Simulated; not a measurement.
Reactions of `NC(F)OCS`.

Gas-phase electronic energies from the program, PBE0-D4/def2-TZVP geometries. CCSD(T)/CBS adds triple-zeta CCSD(T) − MP2 to the extrapolated MP2 energy (def2 sets, frozen cores). This one scheme is used for every species, atoms too. Functionals use def2-TZVPP. No spin–orbit coupling; open shells (•) take unrestricted orbitals. Spin–orbit coupling would lower the free atoms: a little for C, F, O, S. Bonds to Se are less sure, by a few kJ/mol each and by 10 to 20 or more in all where they break to atoms, as the def2 sets lack core-valence functions. Scalar relativity is left out up to krypton. Each species was taken in one conformer, which may not be the lowest.

```tsv
reaction	r2SCAN-D4 (eV)	PBE-D4 (eV)	B2PLYP (eV)	MP2/CBS(def2) (eV)
`NC(F)OCS` + `C[SiH3]` → `C[SiH2]C(N)F` + `OCS`	0.04	-0.04	0.03	-0.06
`NC(F)OCS` + H₂Se → `NC(F)[SeH]` + `OCS`	0.36	0.27	0.35	0.27
`NC(F)OCS` + H₂ → `FCOCS` + NH₃	-0.36	-0.38	-0.47	-0.43
`NC(F)OCS` + H–F → `NC(F)OCF` + H₂S	-0.07	0.00	-0.06	0.18
`NC(F)OCS` → 2 C• + F• + 6 H• + N• + O• + S•	45.64	47.09	44.99	46.55
```

Problem. Give the CCSD(T)/CBS values in the same order. (Estimate.)

Solution. Computed: -0.03, 0.33, -0.46, 0.07, 45.55 eV.

Largest T1 diagnostic: 0.012, for `NC(F)OCF`.

Wall-clock times of runs on species here (2 to 13 atoms): PBE0-D4/def2-TZVPP single point (12 runs), 0.05 to 3.4 s each; PBE0-D4/def2-TZVP vibrational analysis (10 runs), 0.15 s to 2.1 min each. They ran on 2 to 4 threads of various AMD EPYC, Arm Neoverse and Intel Xeon processors (where recorded). Some hosts were shared, so the times are rough. The program was a development build.
